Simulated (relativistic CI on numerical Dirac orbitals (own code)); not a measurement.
**Sensitivity of the levels of Cf XXXII to α and to the nuclear radius**

Calculated at this level of theory: Dirac-Coulomb-Breit CI, orbitals from a KLI potential per configuration, derivatives by finite differences, unscaled Slater integrals, QED left out (own radial code, finite nucleus).

Configurations in the expansion (outside the closed core [Kr] 4d10 4f14): 5s2 5p5, 5s 5p6, 5s2 5p4 5d, 5s 5p5 5d, 5s2 5p4 5f, 5s 5p5 5f. Double excitations out of closed p, d and f shells are left out; levels of such configurations are missing from the list, as are those of other unlisted configurations, and high levels can miss mixing partners.

With x = (α/α₀)² − 1 an excitation energy changes as ω = ω₀ + qx; K = 2q/ω₀ is the relative enhancement. Terms are leading LS components, so labels can repeat. The field-shift factor is F = δν/δ⟨r²⟩ for the transition from the lowest level.

Lowest level 5s2 5p5 2P°_3/2.

| Level | ω₀ (cm⁻¹) | q (cm⁻¹) | K | F (GHz/fm²) |
| --- | --- | --- | --- | --- |
| 5s2 5p5 2P°_1/2 | 831866 | 1.236e+06 | 2.97 | -920 |
| 5s2 5p4 5d 4D_3/2 | 953784 | 49570 | 0.104 | 71.6 |
| 5s2 5p4 5d 4D_5/2 | 968857 | 57780 | 0.119 | 70.8 |
| 5s2 5p4 5d 4P_1/2 | 972215 | 61900 | 0.127 | 24.6 |
| 5s2 5p4 5d 2F_7/2 | 981684 | 51100 | 0.104 | 69.3 |
| 5s2 5p4 5d 2D_3/2 | 1030939 | 56060 | 0.109 | 72.4 |
| 5s2 5p4 5d 2F_7/2 | 1103454 | 199000 | 0.361 | 88.5 |
| 5s2 5p4 5d 4F_9/2 | 1108136 | 198100 | 0.358 | 88 |
| 5s2 5p4 5d 2P_1/2 | 1130385 | 244200 | 0.432 | -160 |
| 5s2 5p4 5d 2D_5/2 | 1185858 | 200200 | 0.338 | 94.9 |
| 5s2 5p4 5d 2P_3/2 | 1222122 | 212500 | 0.348 | 81.1 |
| 5s2 5p4 5d 2D_5/2 | 1244102 | 219000 | 0.352 | 69.7 |
| 5s 5p6 2S_1/2 | 1534100 | 1.351e+06 | 1.76 | -5660 |

At this charge energies of transitions that change n are usually good to better than 1 %, and those within a shell (Δn = 0) to a few per cent.
